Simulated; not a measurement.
# Gd(P5)(CH3)2 in a box, plane waves

DFT PBE, spin-orbit coupling, plane waves, PAW, molecule in a box. The geometry was relaxed with Gaussian bases (TPSS; Gd lcecp-1-SVP with ECP53, P def2-SVP, C def2-SVP, H def2-SVP).

```yaml
crystal:
  lattice:
    - [14.55, 0.0, 0.0]
    - [0.0, 12.2, 0.0]
    - [0.0, 0.0, 14.05]
  atoms:
    - { symbol: Gd, position: [0.50917526, 0.43329918, 0.48067687], spin: 7.0, spin_axis: [0.0, 0.0, 1.0] }
    - { symbol: P, position: [0.50874502, 0.63075738, 0.62747046] }
    - { symbol: P, position: [0.38893883, 0.5320418, 0.64699929] }
    - { symbol: P, position: [0.43502405, 0.36904508, 0.67937295] }
    - { symbol: P, position: [0.5821622, 0.36885246, 0.67934448] }
    - { symbol: P, position: [0.6284756, 0.53182705, 0.64721922] }
    - { symbol: C, position: [0.6438921, 0.48605738, 0.3931573] }
    - { symbol: H, position: [0.61874502, 0.51118115, 0.32142349] }
    - { symbol: H, position: [0.69063024, 0.55140082, 0.41816868] }
    - { symbol: H, position: [0.68698694, 0.41133607, 0.38315089] }
    - { symbol: C, position: [0.37829416, 0.50030902, 0.39454164] }
    - { symbol: H, position: [0.39049416, 0.47098115, 0.3202847] }
    - { symbol: H, position: [0.30927835, 0.47126885, 0.41628114] }
    - { symbol: H, position: [0.37498076, 0.59104426, 0.39086121] }
basis:
  ecutwfc: 420
  ecutrho_ratio: 4
kpoints:
  mp_grid: { grid: [1, 1, 1] }
hamiltonian:
  xc: pbe
scf:
  occupations: { method: gaussian, width: 0.01 }
output:
  forces: true
  eigenvalues: true
  populations: true
  hubbard: { sites: [{ species: Gd, l: f }] }
  write_density: true
  write_potential: true
  elf: true
  volumetric_format: npy
magnetization:
  noncollinear: true
  spin_orbit: true
```

Command:
```sh
dft run input.yaml --threads 4 --pin off --max-ram 8192MiB --backend cpu --events-out ev --progress --plain --runs-dir out
```
It took 2.6 min on 4 threads of Arm Neoverse V1, on a shared host, peak memory 4.8 GiB.

(1) How does the SCF go?

(2) Which levels lie next to the highest filled one (eV, counted from it)?

(3) How is the f shell of Gd1 filled?

(4) What forces are left at this geometry, relaxed with Gaussian bases (eV/Å)?

The open shells may stand above their lowest state.

The forces come from the other functional as well as from the basis.

No frequency check is given that shows the relaxed geometry to be a minimum. An lcecp potential fixes the number of 4f electrons, so in runs with it no electron can move into or out of that shell.

## Answers

(1) 
```
SCF iter   1: F=—  HF=-13725.300080 eV  |F-HF|=—  |Δ(HF+E_count)|=         —  Δρ=5.95e-2
preconditioner: auto → Resta (q_TF=auto, 1.453 Å⁻¹)  ε∞=1.4  [insulator: Δε(μ)=2.279 eV  Ē_g=7.776 eV  σ=0.010 eV  W_gap=1.00  n_s
spin=Noncollinear: Resta preconditioning applied to the charge; magnetization (m_x, m_y, m_z) channels mix plain (no charge-respon
SCF iter   2: F=—  HF=-13713.408486 eV  |F-HF|=—  |Δ(HF+E_count)|=    1.19e1  Δρ=1.29e-2
SCF iter   3: F=—  HF=-13715.913476 eV  |F-HF|=—  |Δ(HF+E_count)|=    2.50e0  Δρ=9.84e-3
...
SCF iter  19: F=—  HF=-13718.183820 eV  |F-HF|=—  |Δ(HF+E_count)|=   2.70e-6  Δρ=1.47e-5
SCF iter  20: F=—  HF=-13718.183817 eV  |F-HF|=—  |Δ(HF+E_count)|=   3.50e-6  Δρ=1.56e-5
SCF iter  21: F=—  HF=-13718.183822 eV  |F-HF|=—  |Δ(HF+E_count)|=   5.34e-6  Δρ=6.32e-6
SCF iter  22: F=—  HF=-13718.183819 eV  |F-HF|=—  |Δ(HF+E_count)|=   3.09e-6  Δρ=2.33e-6
SCF iter  23: F=-13718.183819 eV  HF=-13718.183819 eV  |F-HF|=5.32e-9  |Δ(HF+E_count)|=   3.63e-8  Δρ=8.26e-7
```

(2) Filled: -1.24, -1.23, -0.61, -0.61, -0.59, -0.58, -0.26, -0.25, -0.13, 0.00. Empty: 1.26, 1.42, 1.48, 1.54, 1.62, 1.75, 1.85, 1.86.

(3) Natural occupations, full = 1; spinor: 0.00, 0.00, 0.00, 0.01, 0.01, 0.04, 0.07, 1.00, 1.00, 1.00, 1.00, 1.00, 1.00, 1.00; in all 7.13 e. Spin moment (0.09, -4.91, 4.72) μB, orbital moment (0.00, -0.05, 0.05) μB.

(4) 
```
Gd   0.01  0.29 -0.01
P    0.01 -0.26  0.03
P    0.28 -0.14 -0.03
P    0.19  0.24 -0.13
P   -0.19  0.23 -0.12
P   -0.29 -0.13 -0.03
C   -0.06 -0.03 -0.07
H    0.06 -0.09  0.21
H   -0.17 -0.16 -0.03
H   -0.15  0.18  0.04
C    0.07 -0.02 -0.07
H   -0.03  0.06  0.21
H    0.23  0.05 -0.03
H    0.03 -0.22  0.02
```
